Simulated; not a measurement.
Reactions of C₂H₈S₂Si (`[SiH3]CSCS`).

Calculated with an electronic-structure code (gas phase, PBE0-D4/def2-TZVP geometries, no zero-point term in ΔE). CBS: MP2 limit from def2 TZ/QZ plus the TZ coupled-cluster correction, frozen cores. This one scheme is used for every species, atoms too. Open shells (•) are unrestricted, without spin–orbit coupling. Spin–orbit coupling would lower the free atoms: a little for C, S, Si. One conformer a species, not always the lowest.

Question: Order these by ΔE at CCSD(T)/CBS, lowest first. (Best estimate.)
A. `[SiH3]CSCS` → 2 C• + 8 H• + 2 S• + Si•
B. `[SiH3]CSCS` + NH₃ → `NCS` + `[SiH3]CS`
C. `[SiH3]CSCS` + `NC(O)=S` → `OC(=S)N[SiH3]` + `CSCS`
D. `[SiH3]CSCS` → `CCSS[SiH3]`
E. `[SiH3]CSCS` + H₂O → `OCSC[SiH3]` + H₂S
F. `[SiH3]CSCS` → `CSCS` + `[SiH2]`

Answer: D (-24.1 kcal/mol), C (-16.4 kcal/mol), E (+6.0 kcal/mol), B (+8.4 kcal/mol), F (+53.4 kcal/mol), A (+1034.4 kcal/mol).

Largest T1 diagnostic: 0.016, for `NC(O)=S`.

Wall times of runs on species here: PBE0-D4/def2-TZVP vibrational analysis (11 runs), 0.8 s to 9.5 min each. They ran on 2 to 4 threads of various AMD EPYC, Arm Neoverse and Intel Xeon processors (where recorded). Some shared hosts; development build.
